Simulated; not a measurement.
```xyz
16

C     1.7966   -1.0966   -1.0293
Ga    0.7208    0.4223   -0.3633
C    -0.4107    1.4739   -1.6099
O    -0.9456   -0.6627    0.6091
Si   -1.1347   -0.4016    2.2606
H     2.7344   -0.7361   -1.4623
H     1.2688   -1.6534   -1.8074
H     2.0531   -1.7876   -0.2233
H     1.1175    1.0854    1.0304
H    -1.1477    2.0843   -1.0820
H     0.2098    2.1564   -2.1979
H    -0.9352    0.8307   -2.3229
H    -1.7387   -0.6542    0.0676
H    -1.3651    1.0323    2.5464
H    -2.3201   -1.1905    2.6855
H     0.0970   -0.9025    2.8987
```

Total charge 0; spin multiplicity 1.

Q: List the B3LYP/def2-TZVPP orbital energies in eV. (An estimate is asked.)

A: Computed: Occupied: -10136.45, -1800.08, -1248.21, -1105.46, -1105.36, -1105.35, -522.00, -275.75, -275.61, -148.27, -144.53, -101.72, -101.47, -101.43, -99.90, -99.83, -99.82, -28.82, -21.58, -21.43, -21.42, -21.33, -21.32, -18.11, -17.75, -16.55, -14.10, -12.48, -11.51, -10.52, -10.44, -10.19, -10.15, -10.08, -9.77, -9.33, -7.15, -6.90. Lowest empty: -0.91, 0.53, 0.92, 0.98, 1.13, 1.47, 1.52, 2.04.

B3LYP here is the variant with VWN-RPA as its local correlation; programs differ in this.
